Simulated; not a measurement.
The uranium ion U2+, 90 electrons, occupied as [Rn] 5f4. All-electron calculation, Dirac Kohn-Sham, XLYP, spin-unpolarised, spherical densities, finite nucleus; open shells fill j = l - 1/2 first; Fermi nuclear charge, rms radius 5.8571 fm. Program: a radial shooting solver on a logarithmic mesh with Libxc functionals.

Normalised radial functions P(r) = r R(r) (large component), r in bohr:

```
   r/bohr * 7s1/2 (the largest magnitude, 0.625, reaches the edge; | marks zero)
 0.001209                             |*
 0.001652                             |*
 0.002275                             | *
 0.003108                             | *
 0.004246                             | *
 0.005847                             | *
 0.007988                             | *
    0.011                             |*
  0.01503                             *
   0.0207                            *|
  0.02827                          *  |
  0.03894                          *  |
   0.0532                           * |
  0.07326                             | *
   0.1001                             |   *
   0.1378                             |  *
   0.1883                          *  |
   0.2572                       *     |
   0.3542                             *
   0.4839                             |       *
   0.6665                             |    *
   0.9105                     *       |
    1.254               *             |
    1.713                           * |
    2.359                             |                 *
    3.223                             |                          *
    4.438                             |                    *
    6.063                             |        *
     8.35                             | *
    11.41                             *
```

7s1/2 (empty): eigenvalue -14.404 eV, 6 radial nodes at r = 0.0154, 0.0634, 0.163, 0.357, 0.761, 1.76 bohr, <r> = 3.64 bohr, 90 % of the charge inside 5.15 bohr.

The run behind this took 0.22 s of wall time on one thread of Intel Xeon Platinum 8488C. The host was shared, so the time is rough.
